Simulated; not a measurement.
Al(NHMe2)H3 (C₂H₁₀AlN). Total charge 0; singlet. Geometry r2SCAN-D4/def2-SVP, basis def2-TZVP.

| run | HOMO (eV) | LUMO (eV) |
| --- | --- | --- |
| A | -10.17 | 2.18 |
| B | -6.10 | -0.70 |
| C | -6.52 | -0.58 |
| D | -9.83 | 2.00 |
| E | -6.15 | -0.93 |
| F | -6.41 | -0.17 |

LC-ωPBE has ω = 0.4 bohr⁻¹.

Problem. The runs used B97M-V, LC-ωPBE, LDA (SPW92), PBE, r2SCAN, ωB97X-V. Estimate which is which.

Solution. A LC-ωPBE (range-separated); B PBE (0 % exact exchange); C B97M-V (0 % exact exchange); D ωB97X-V (range-separated); E LDA (SPW92) (0 % exact exchange); F r2SCAN (0 % exact exchange). Exact exchange lowers occupied and raises empty levels; among semilocal functionals meta-GGAs tend to open the gap a little, and such runs are hard to tell apart. The gap grows from 5.22 eV (LDA (SPW92)) to 12.36 eV (LC-ωPBE).

Time and hardware: 6 timed runs behind this (inputs of 14 atoms) needed 0.85 to 6.5 s of wall time each (median 2.3 s), on 4 threads of Arm Neoverse V2. The hosts were shared, so the times are rough. The program was a development build.
